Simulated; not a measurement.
Results of a calculation; reference values are marked as such.
Species: Br V. Configuration: [Ar] 3d10 4s2 4p1.

Level of theory: Dirac Kohn-Sham, RPBE, spin-unpolarised, spherical densities, point nucleus; open shells fill j = l - 1/2 first (a radial shooting solver on a logarithmic mesh with Libxc functionals).

Energy parts (hartree):
total: -2602.61990
kinetic: 2669.06505
electron-nucleus: -6224.82059
Hartree: 1044.03064
exchange-correlation: -90.89500

Orbitals (lengths in bohr, moments of r in powers of bohr):
orbital  occ.  eigenvalue (hartree)     <r^2>      <r>
1s1/2       2             -491.3414  0.002460  0.04274
2s1/2       2             -65.67130   0.04228   0.1892
2p1/2       2             -59.32818   0.03251   0.1627
2p3/2       4             -57.58211   0.03395   0.1666
3s1/2       2             -10.73053    0.3487   0.5505
3p1/2       2              -8.52387    0.3620   0.5559
3p3/2       4              -8.27216    0.3754   0.5663
3d3/2       4              -4.44705    0.4194   0.5829
3d5/2       6              -4.40679    0.4249   0.5868
4s1/2       2              -2.46540     2.564    1.508
4p1/2       1              -1.93450     3.202    1.680
4p3/2       0              -1.90464     3.292    1.704
4d3/2       0              -1.15311     5.785    2.250
4d5/2       0              -1.14981     5.822    2.257
5s1/2       0              -1.01593     11.40    3.196

The highest occupied level is 4p1/2 at -52.640 eV. The density falls to 0.001 e/bohr^3 at r = 3.04 bohr. Summed over all electrons, <r^2> = 15.77 bohr^2, which gives a Langevin (diamagnetic) susceptibility term of -12.5 x 10^-6 cm^3/mol.

Time and hardware: the run behind this took 0.12 s of wall time on one thread (processor not recorded).
